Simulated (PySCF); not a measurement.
How methods differ on the ionisation energy of Np⁸⁰⁺

Np⁸⁰⁺ [Ne] 3s2 3p1 (2P) → Np⁸¹⁺ [Ne] 3s2 (1S), as a difference of total energies. Calculation: PySCF 2.14, in an uncontracted even-tempered set (16 s from 28 bohr⁻², ratio 2.5; 13 p from 37 bohr⁻², ratio 2.5; 4 d from 140 bohr⁻², ratio 2.7; 4 f from 210 bohr⁻², ratio 2.7); the spin-free X2C one-electron Hamiltonian (Gaussian nucleus). Correlated levels: outer shells: 1s2 frozen; virtual orbitals above 40 to 60 times the deepest correlated orbital energy dropped. The calculations carry no spin-orbit coupling.

```csv
method,ionisation energy (eV)
UHF,11143.3
MP2 (outer shells),11144.1
SCS-MP2 (outer shells),11144.0
CCSD (outer shells),11144.1
CCSD(T) (outer shells),11144.1
```

A first-order spin-orbit estimate (lowest level to lowest level, LS coupling) adds 654.6 eV.

Breit and QED terms and the two-electron picture change are absent.

First order in ζ underestimates the shift of j = l − 1/2 levels at high Z.

For comparison: 11930 ± 150 eV (theoretical estimate listed by NIST; NIST Atomic Spectra Database, ionization energies).
